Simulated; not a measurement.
Dispersion coefficients C6 (hartree bohr^6) between ground-configuration atoms and ions, from the Casimir-Polder integral (3/pi) of alpha_A(iw) alpha_B(iw). All-electron calculation, non-relativistic Kohn-Sham, LB94 model potential, spin-polarised, spherical densities, point nucleus; open shells are filled with parallel spins first (spin-orbit coupling, left out, can overturn this in heavy ions). Program: a radial shooting solver on a logarithmic mesh with Libxc functionals. Response by self-consistent Sternheimer equations with the Hartree and adiabatic LDA kernel. For heavy and open-shell atoms this level of theory can miss by tens of per cent.

C6       Bi     Ag   Ta3+     Be    Es+    Pa+     Pt
Bi    625.0
Ag    416.1  279.6
Ta3+  123.0  82.44  32.23
Be    378.1  254.7  63.12  250.3
Es+   659.4  450.0  119.9  430.0  762.7
Pa+   966.1  655.2  170.5  632.0   1106   1613
Pt    478.3  320.9  96.25  289.7  512.6  746.3  368.7

Static polarisabilities (bohr^3): Bi ([Hg] 6p3) 51.53, Ag ([Kr] 4d10 5s1) 38.76, Ta3+ ([Xe] 4f14 5d2) 6.344, Be ([He] 2s2) 42.88, Es+ ([Rn] 5f11 7s1) 84.13, Pa+ ([Rn] 5f2 7s2) 115.0, Pt ([Xe] 4f14 5d9 6s1) 42.87. The combination rule 2 Ca Cb / ((alpha_b/alpha_a) Ca + (alpha_a/alpha_b) Cb) gives 261.4 for Be-Ag, against 254.7 from the integral.

Cost: 7 timed runs behind this took 0.33 to 4.7 s of wall time each (median 3.8 s), on one thread (processor not recorded).
